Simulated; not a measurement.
CH3S (SMILES [CH2-]S), charge -1, singlet, geometry from GFN2-xTB (a gas-phase anion, which may not be bound at this level).

Here is a job for the program.
Input:
```yaml
crystal:
  periodic: [false, false, false]
  atoms:
    - {symbol: C, position_ang: [-0.18310410, 1.16138186, 0.01505557]}
    - {symbol: S, position_ang: [-0.04796709, -0.56372168, -0.01148952]}
    - {symbol: H, position_ang: [1.29602576, -1.14309776, 0.01927862]}
    - {symbol: H, position_ang: [0.25755768, 1.58118756, 0.93632275]}
    - {symbol: H, position_ang: [0.31251462, 1.61316597, -0.86210237]}
basis:
  gaussian:
    orbitals: 6-31G*
hamiltonian:
  xc: b3lyp
total_charge: -1
```

Question: What is the computed number of basis functions (unnamed code with B3LYP/6-31G*)?

Answer: 40

Question: What is the computed total energy (B3LYP/6-31G*)?

Answer: -438.0300 Eh

A gas-phase anion may not be bound at this level; its values then depend on the basis.
